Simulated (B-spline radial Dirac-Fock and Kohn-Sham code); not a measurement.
## EELS cross sections of the In M1 edge

System: the free indium atom in the configuration [Kr] 4d10 5s2 5p1. Model: the first Born approximation with generalised oscillator strengths from a Dirac-Hartree-Slater potential (longitudinal and transverse terms; continuum final states only, so no white lines or fine structure). Program: a B-spline atomic structure program. The edge is taken at 827.2 eV (tabulated value).

The run's input, task.json:

```json
{"items": [{
  "Z": 49,
  "q": 0,
  "cfg": [[1, 0, 2], [2, 0, 2], [2, 1, 6], [3, 0, 2], [3, 1, 6], [3, 2, 10], [4, 0, 2], [4, 1, 6], [4, 2, 10], [5, 0, 2], [5, 1, 1]],
  "A": 115,
  "rrms": 4.6156,
  "do": "eels",
  "beams": [[60, 10], [60, 20], [60, 50], [80, 5], [80, 100], [100, 10], [100, 50], [120, 5], [120, 10], [120, 20], [200, 5], [200, 20], [300, 10], [300, 20]],
  "edges": {"M1": 827.2}
}]}
```

Launch: `python xray2_run.py task.json out`

Generalised oscillator strength df/dE of the whole subshell in 10⁻³ per eV, against momentum transfer:

```
q (1/a₀)  1 eV above  15 eV above  50 eV above  125 eV above
  0.0400        1.02        0.849        0.829         0.750
  0.0527        1.02        0.849        0.829         0.750
  0.0695        1.02        0.849        0.829         0.750
  0.0916        1.02        0.849        0.829         0.750
   0.121        1.02        0.849        0.829         0.750
   0.159        1.02        0.849        0.829         0.750
   0.210        1.02        0.850        0.830         0.751
   0.277        1.02        0.850        0.830         0.751
   0.365        1.01        0.851        0.832         0.752
   0.481        1.01        0.852        0.833         0.754
   0.634        1.00        0.855        0.837         0.758
   0.836       0.985        0.859        0.843         0.764
    1.10       0.960        0.864        0.855         0.775
    1.45       0.918        0.871        0.878         0.794
    1.91       0.850        0.875        0.920         0.829
    2.52       0.747        0.864        0.997         0.891
    3.33       0.607        0.810         1.12         0.992
    4.39       0.461        0.683         1.24          1.12
    5.78       0.364        0.496         1.22          1.16
    7.62       0.298        0.326        0.918         0.947
    10.0       0.165        0.186        0.448         0.498
    13.2      0.0366       0.0589        0.111         0.130
    17.5     0.00184      0.00440      0.00728       0.00916
    23.0    0.000417     0.000618     0.000651      0.000660
    30.3    0.000478     0.000753     0.000839      0.000923
    40.0    9.39e-05     0.000118     0.000130      0.000145
```

As q goes to zero the values tend to the optical oscillator strength. At 125 eV above the edge the largest value on this grid is at q = 5.78 per a₀; a free electron at rest would take up the loss of 952 eV at q = 8.37 per a₀, where the Bethe ridge forms once the loss is well above the edge energy.

Values without a named source are computed, but for edge energies of neutral atoms, which are taken from tables.
